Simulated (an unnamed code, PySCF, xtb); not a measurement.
Energy difference 2 R1 → P1, each structure at its B3LYP-D3(BJ)/def2-SVP stationary point, reached from a drawn start (curvature not checked).
R1: C8H10 (SMILES CCc1ccccc1), charge 0, multiplicity 1.
P1, C16H20 (SMILES CCc1ccccc1.CCc1ccccc1) (charge 0, multiplicity 1):
```xyz
36

C      3.47599     0.62584    -2.52558
C      2.51699     0.13952    -1.43056
C      1.07051     0.43012    -1.75521
C      0.28852    -0.49931    -2.45753
C     -1.03547    -0.21251    -2.80038
C     -1.60245     1.01418    -2.44359
C     -0.83563     1.94895    -1.74209
C      0.48820     1.65807    -1.40476
H      3.38338     1.71336    -2.67474
H      4.52348     0.40474    -2.26542
H      3.25247     0.14030    -3.48874
H      2.64859    -0.94531    -1.28356
H      2.77936     0.61806    -0.47344
H      0.72292    -1.46442    -2.73307
H     -1.62945    -0.95377    -3.34045
H     -2.63953     1.23785    -2.70424
H     -1.27322     2.90626    -1.44913
H      1.08077     2.39316    -0.85303
C      1.40171     0.34268     2.18399
C      0.75010    -1.00768     1.85849
C     -0.75462    -0.96816     1.99230
C     -1.55658    -0.59701     0.90302
C     -2.94385    -0.50474     1.03338
C     -3.55534    -0.78301     2.25914
C     -2.76724    -1.15516     3.35217
C     -1.37934    -1.24536     3.21739
H      1.16567     0.65605     3.21338
H      2.49818     0.29297     2.08524
H      1.02975     1.12543     1.50503
H      1.01687    -1.30087     0.83026
H      1.16064    -1.78352     2.52633
H     -1.08853    -0.38004    -0.05710
H     -3.54704    -0.21503     0.16918
H     -4.64107    -0.71357     2.36249
H     -3.23582    -1.37908     4.31401
H     -0.76902    -1.53892     4.07674
```

```
level                     reaction energy (kcal/mol)
------------------------  --------------------------
GFN1-xTB                                       -3.42
GFN2-xTB                                       -3.90
HF/cc-pVTZ                                      2.48
PBE/def2-TZVPP                                 -0.09
PBE-D3(BJ)/def2-TZVPP                          -4.71
PBE-D4/def2-TZVPP                              -4.64
r2SCAN/def2-TZVPP                              -2.14
r2SCAN-D3(BJ)/def2-TZVPP                       -4.61
r2SCAN-D4/def2-TZVPP                           -4.42
B3LYP/def2-TZVPP                                1.74
B3LYP-D3(BJ)/def2-TZVPP                        -5.00
B3LYP-D4/def2-TZVPP                            -4.65
PBE0-D3(BJ)/def2-TZVPP                         -4.88
PBE0-D4/def2-TZVPP                             -4.72
wB97X-V/def2-TZVPP                             -4.78
wB97M-V/def2-TZVPP                             -4.94
MP2/cc-pVDZ                                    -6.00
MP2/cc-pVTZ                                    -6.45
SCS-MP2/cc-pVDZ                                -4.36
SCS-MP2/cc-pVTZ                                -4.56
```

P less R. No zero-point or thermal terms. One arrangement of each flexible species, with no search for the lowest. No counterpoise correction.

Cores are frozen in the correlated methods.

Programs: unnamed code; PySCF for the D3/D4 terms; xtb for the GFN methods. No computed number here is a measurement.
